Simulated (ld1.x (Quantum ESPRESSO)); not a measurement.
**Pseudopotential generation for Ac: TM, LDA (PZ), scalar-relativistic.**

The input file (ld1.x (Quantum ESPRESSO) 7.5):

```
&input
   title='Ac', zed=89., rel=1, dft='PZ', iswitch=3,
   config='[Rn] 5f-2 6d2 7s1 7p0',
   nld=4, rlderiv=3.85, eminld=-3.0, emaxld=5.0, deld=0.02
 /
 &inputp
   pseudotype=2, tm=.true., lloc=0,
   nlcc=.false.,
   file_pseudopw='Ac.UPF', file_wfcaegen='ae.wfc', file_wfcncgen='nc.wfc', file_beta='beta', file_chi='chi'
 /
4
6P  2  1   6.00   0.00  0.75  0.75  0.0
6D  3  2   2.00   0.00  3.55  3.55  0.0
5F  4  3  -2.00   0.40  3.35  3.35  0.0
7S  1  0   1.00   0.00  3.30  3.30  0.0
 &test
   configts(1)='6p6 6d2 7s1 7p0'
 /
```

Command:

```bash
ld1.x < Ac.in > Ac.out
```

Output (shortened: banner, matrices, multipoles, cross overlaps and the repeated all-electron block are left out):

```
[... start of the log left out ...]
     s(4F/4F) =  1.000000  <r> =   0.3788  <r2> =    0.1688  r(max) =   0.3009
     s(6P/6P) =  1.000000  <r> =   1.9833  <r2> =    4.4361  r(max) =   1.7531
     s(6D/6D) =  1.000000  <r> =   3.6936  <r2> =   16.4203  r(max) =   2.7152
     s(7S/7S) =  1.000000  <r> =   4.3940  <r2> =   21.8276  r(max) =   3.7579
     s(7P/7P) =  1.000000  <r> =   6.4646  <r2> =   47.7635  r(max) =   5.3998

     ------------------------ End of All-electron run ------------------------

     --------------------- Generating NC pseudopotential ---------------------

      Generating local pot.: lloc=0, matching radius rcloc =   3.3000

      Wfc   6P  rcut= 0.749  Using Troullier-Martins method

      Wfc   6D  rcut= 3.530  Using Troullier-Martins method

      Wfc   5F  rcut= 3.358  Using Troullier-Martins method

       Warning: n=2, l=1 expected 0 nodes, found 1
       Setting wfc to zero for this iteration
       (This warning will only be printed once per wavefunction)

     ------------------- End of pseudopotential generation -------------------

     Computing logarithmic derivative in   3.82911

       Warning: n=3, l=2 expected 0 nodes, found 1
       Setting wfc to zero for this iteration
       (This warning will only be printed once per wavefunction)

 %%%%%%%%%%%%%%%%%%%%%%%%%%%%%%%%%%%%%%%%%%%%%%%%%%%%%%%%%%%%%%%%%%%%%%%%%%%%%%
     Error in routine run_pseudo (1):
     Errors in PS-KS equation
 %%%%%%%%%%%%%%%%%%%%%%%%%%%%%%%%%%%%%%%%%%%%%%%%%%%%%%%%%%%%%%%%%%%%%%%%%%%%%%

     stopping ...
```

The run stopped because the pseudo-atom solver did not find the valence states with the expected number of nodes, which is the usual sign of a ghost state.

The run took about 0.96 s on one core of a shared server CPU.
